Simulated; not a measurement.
The structure below was handed to an optimiser as a first guess. Cu2Br2, start arrangement: both ligands on one centre, atom Cu1.

```xyz
4

Cu     0.0000     0.0000    -0.0300
Cu     0.0000     0.0000     2.6100
Br     2.1824     0.0000    -1.2900
Br    -2.1824     0.0000    -1.2900
```
Charge 0, spin multiplicity 1.

Q: Does this structure survive relaxation with B3LYP (VWN5)-D3(BJ)/def2-TZVP, restricted as run, and what comes out?

A: After 11 energy evaluations the energy has fallen by 72.3 kcal/mol and the atoms rearrange to a network that is planar, 4 bonds (2 Br with 2 neighbours, 2 Cu with 2 neighbours). Against the start: No longer counted as bonds: Cu1–Cu2 (2.64 → 2.46 Å). Newly counted as bonds: Cu2–Br3 (4.47 → 2.41 Å), Cu2–Br4 (4.47 → 2.41 Å). The end point (D2h): minimum.

Final geometry:
Distances (Å): Cu1–Br3 2.408, Cu1–Br4 2.408, Cu2–Br3 2.409, Cu2–Br4 2.409; angles (°): Br3–Cu1–Br4 118.7, Br3–Cu2–Br4 118.6, Cu1–Br3–Cu2 61.3, Cu1–Br4–Cu2 61.3.

Bonds are judged by distance (1.2 times the sum of covalent radii, 1.32 for bridging hydrogen, 1.5 where pieces are held stiffly; atoms across a flat four-ring of two O, N, S or halogen bridges, and doubly bridged s-block atoms, are not joined).
